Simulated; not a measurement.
Values are calculated unless marked as measured or tabulated.
Pu I, configuration [Rn] 5f6 7s2 (the NIST ground configuration).

Code: a radial shooting solver on a logarithmic mesh with Libxc functionals. Model: scalar-relativistic Kohn-Sham, exchange-only B88, spin-polarised, spherical densities, point nucleus; open shells are filled with parallel spins first (spin-orbit coupling, left out, can overturn this in heavy ions).

Energy parts (hartree):
total: -29567.3923
kinetic: 35166.5516
electron-nucleus: -75220.0906
Hartree: 10973.3052
exchange: -487.1585

Orbitals (lengths in bohr, moments of r in powers of bohr):
| orbital | occ. | eigenvalue (hartree) | <r^4> |
|---|---|---|---|
| 1s down | 1 | -4498.813 | 1.737e-07 |
| 1s up | 1 | -4498.813 | 1.736e-07 |
| 2s up | 1 | -848.0146 | 0.00002355 |
| 2s down | 1 | -848.0142 | 0.00002355 |
| 2p up | 3 | -698.4125 | 0.00002199 |
| 2p down | 3 | -698.4121 | 0.00002199 |
| 3s up | 1 | -215.4999 | 0.0008300 |
| 3s down | 1 | -215.4790 | 0.0008299 |
| 3p up | 3 | -174.2237 | 0.001009 |
| 3p down | 3 | -174.2019 | 0.001009 |
| 3d up | 5 | -139.7644 | 0.0007812 |
| 3d down | 5 | -139.7474 | 0.0007810 |
| 4s up | 1 | -55.50618 | 0.01659 |
| 4s down | 1 | -55.49227 | 0.01659 |
| 4p up | 3 | -42.04515 | 0.02335 |
| 4p down | 3 | -42.03349 | 0.02334 |
| 4d up | 5 | -28.96364 | 0.02917 |
| 4d down | 5 | -28.95076 | 0.02913 |
| 4f up | 7 | -15.24796 | 0.03248 |
| 4f down | 7 | -15.22744 | 0.03236 |
| 5s up | 1 | -12.37082 | 0.2926 |
| 5s down | 1 | -12.29804 | 0.2894 |
| 5p up | 3 | -8.17732 | 0.4883 |
| 5p down | 3 | -8.07989 | 0.4818 |
| 5d up | 5 | -3.88897 | 0.9955 |
| 5d down | 5 | -3.76632 | 0.9829 |
| 6s up | 1 | -1.81120 | 7.182 |
| 6s down | 1 | -1.67741 | 7.529 |
| 6p up | 3 | -0.82409 | 19.09 |
| 6p down | 3 | -0.71990 | 21.45 |
| 7s up | 1 | -0.12767 | 601.0 |
| 7s down | 1 | -0.10788 | 823.3 |
| 5f up | 6 | -0.07769 | 20.11 |

The highest occupied level is 5f up at -2.114 eV. The density falls to 0.001 e/bohr^3 at r = 5.25 bohr. Summed over all electrons, <r^2> = 100.7 bohr^2, which gives a Langevin (diamagnetic) susceptibility term of -79.8 x 10^-6 cm^3/mol.

Run time: the run behind this took 0.36 s of wall time on one thread (processor not recorded).
